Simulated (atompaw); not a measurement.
# Pseudopotential generation for carbon: PAW (atompaw), PBE, scalar-relativistic.

```
Element                 : C
Generator               : atompaw 4.2.0.5
Type                    : PAW
Functional              : PBE
Relativity              : scalar-relativistic
Frozen core             : [He]
Valence charge          : 4
Reference configuration : 2s2 2p2
Partial waves           : 2s (bound): rc 2.00 bohr; 2s channel at -0.2 Ry: rc 2.00 bohr; 2p (bound): rc 2.00 bohr; 2p channel at 2.1 Ry: rc 2.00 bohr; 3d channel at 0.15 Ry: rc 1.55 bohr; 3d channel at 2.05 Ry: rc 2.00 bohr
Local potential         : troulliermartins scheme with l = 3 at -0.5 Ry, radius 1.35 bohr
Core correction         : smooth core density matched at 1.40 bohr
Augmentation charge     : gaussian compensation charge, radius 1.90 bohr; PAW radius 2.00 bohr; waves and projectors: custom rrkj vanderbiltortho
```

All-electron outer shells of the reference configuration (PBE, scalar-relativistic, ld1.x):

| shell | level (eV) | outermost node (bohr) | outermost maximum (bohr) |
| --- | --- | --- | --- |
| 1s | -273.38 | – | 0.17 |
| 2s | -13.75 | 0.38 | 1.22 |
| 2p | -5.29 | – | 1.20 |

(1) Is a potential produced?

Answers

(1) No. atompaw 4.2.0.5 stopped with "atompaw: The overlap operator has at least one negative eigenvalue!": the overlap operator built from these waves and projectors is not positive definite.

The atompaw run behind this lasted 0.89 s of wall time on one thread (processor not recorded).
